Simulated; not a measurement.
Reactions of AlBH4O (`O[BH][AlH2]`).

Gas-phase electronic energies from the program, PBE0-D4/def2-TZVP geometries. CBS: MP2 limit from def2 TZ/QZ plus the TZ coupled-cluster correction, frozen cores. This one scheme is used for every species. Double bonds are as drawn, so ΔE can hold a change between cis and trans. One conformer a species, not always the lowest. Close contacts that the SMILES don't draw, and that count in the energies: H···Al 2.01 Å in `[AlH2][S][AlH][SiH3]`.

Question: Order these by ΔE at CCSD(T)/CBS, lowest first. (Estimate.)
A. `O[BH][AlH2]` + `[SiH3][AlH][SH]` → `[AlH2][S][AlH][SiH3]` + `BO`
B. `O[BH][AlH2]` + `C1N[SiH2]1` → `[AlH2][N]1C[SiH2]1` + `BO`
C. `O[BH][AlH2]` + `C/C=C/N` → `C/C=C\[NH][AlH2]` + `BO`
D. `O[BH][AlH2]` + `FCCl` → `OBC(F)Cl` + `[AlH3]`
E. `O[BH][AlH2]` + SiH₄ → `OB[SiH3]` + `[AlH3]`
F. `O[BH][AlH2]` + CH₃NH₂ → `CN[BH][AlH2]` + H₂O
G. `O[BH][AlH2]` + `CO[SiH3]` → `CO[SiH2][BH][AlH2]` + H₂O
H. `O[BH][AlH2]` + `C=C(N)S` → `C=C(N)SBO` + `[AlH3]`

Answer: A (-41.4 kcal/mol), B (-38.2 kcal/mol), C (-35.6 kcal/mol), H (-32.0 kcal/mol), D (-11.4 kcal/mol), F (-6.2 kcal/mol), E (-3.3 kcal/mol), G (+32.6 kcal/mol).

Largest T1 diagnostic: 0.014, for `OB[SiH3]`.

Wall-clock times of runs on species here (3 to 13 atoms): PBE0-D4/def2-TZVP relaxation (19 runs), 0.8 s to 2.3 min each; PBE0-D4/def2-TZVP vibrational analysis (17 runs), 0.8 s to 4.4 min each. They ran on 2 to 4 threads of various AMD EPYC, Arm Neoverse and Intel Xeon processors (where recorded). Some hosts were shared, and the program was a development build.
